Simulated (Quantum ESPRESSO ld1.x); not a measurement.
ld1.x (Quantum ESPRESSO 7.5) input

```
 &input
    zed=42.0,
    iswitch=1,
    rel=1,
    dft='REVPBE',
    config='[Ne]',
    verbosity='high',
    prefix='ld1',
    max_out_wfc=37,
    file_charge='ld1.rho',
 /
```

Command: `OMP_NUM_THREADS=1 ld1.x < ld1.in > ld1.out`

It prints:

```
     Program LD1 v.7.5 starts

     --------------------------- All-electron run ----------------------------

     scalar relativistic calculation

     atomic number is 42.00
     dft =REVPBE   lsd =0 sic =0 latt =0  beta=0.20 tr2=1.0E-14
     Exchange-correlation= REVPBE
                           (   1   4   4   4   0   0   0)
     mesh =2043 r(mesh) =  99.31835 a.u. xmin = -8.00 dx = 0.00800
     1 Ry =  13.60569312 eV, c = 137.03599908

     n l     nl                  e(Ry)          e(Ha)          e(eV)
     1 0     1S 1( 2.00)   -1589.111968786    -794.555984393 -21620.9697854
     2 0     2S 1( 2.00)    -329.732499098    -164.866249549  -4486.2391954
     2 1     2P 1( 6.00)    -309.422883592    -154.711441796  -4209.9127994

     final scf error:  8.7E-15 reached in  32 iterations

     Etot =   -6483.012958 Ry,   -3241.506479 Ha,  -88205.884824 eV

     Ekin =    6723.921252 Ry,    3361.960626 Ha,   91483.609143 eV
     Encl =  -13895.792750 Ry,   -6947.896375 Ha, -189061.891863 eV
     Eh   =     829.353876 Ry,     414.676938 Ha,   11283.934329 eV
     Exc  =    -140.495336 Ry,     -70.247668 Ha,   -1911.536432 eV

     normalization and overlap integrals

     s(1S/1S) =  1.000000  <r> =   0.0351  <r2> =    0.0017  r(max) =   0.0229
     s(1S/2S) = -0.009204
     s(2S/2S) =  1.000000  <r> =   0.1506  <r2> =    0.0266  r(max) =   0.1288
     s(2P/2P) =  1.000000  <r> =   0.1308  <r2> =    0.0208  r(max) =   0.1021

     ------------------------ End of All-electron run ------------------------
```

Run on one thread of a shared host, so times are rough (Intel(R) Xeon(R) Processor @ 2.60GHz): 0.64 s of CPU time, 0.68 s wall, 32 iterations on 2043 mesh points.
